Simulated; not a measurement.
Calculated with an electronic-structure code (gas phase, PBE0-D4/def2-TZVP geometries, no zero-point term in ΔE). CCSD(T)/CBS adds triple-zeta CCSD(T) − MP2 to the extrapolated MP2 energy (def2 sets, frozen cores). This one scheme is used for every species. Functionals use def2-TZVPP. One conformer a species, not always the lowest.

Reaction (formal exchange of groups at a B–P bond): `CBP` + `F[SiH2]F` → `CB[SiH](F)F` + PH₃

| level | ΔE (kcal/mol) |
| --- | --- |
| PBE0-D4 | 12.7 |
| SCS-MP2/def2-QZVPP | 14.0 |

(1) What does CCSD(T)/CBS give? (Estimate.)

Largest T1 diagnostic among the species: 0.015.

## Answers

(1) Computed: +13.3 kcal/mol. The listed levels differ from it by -0.6, 0.7 kcal/mol.

In def2-TZVPP, CCSD(T) changes the Hartree–Fock value by +0.7 kcal/mol (the triples alone add +0.5 kcal/mol) and MP2 changes it by +2.5 kcal/mol.

CCSD(T)/CBS has its own doubt, a few kJ/mol and more with outer-core shells, so smaller differences from it don't rank the levels.

Wall times of runs on species here (4 to 10 atoms): PBE0-D4/def2-TZVPP single point (4 runs), 0.6 to 2.2 s each; MP2/def2-QZVPP single point (2 runs), 12 to 16 s each. They ran on 2 to 4 threads of various Arm Neoverse and Intel Xeon processors (where recorded). Some hosts were shared, and the program was a development build.
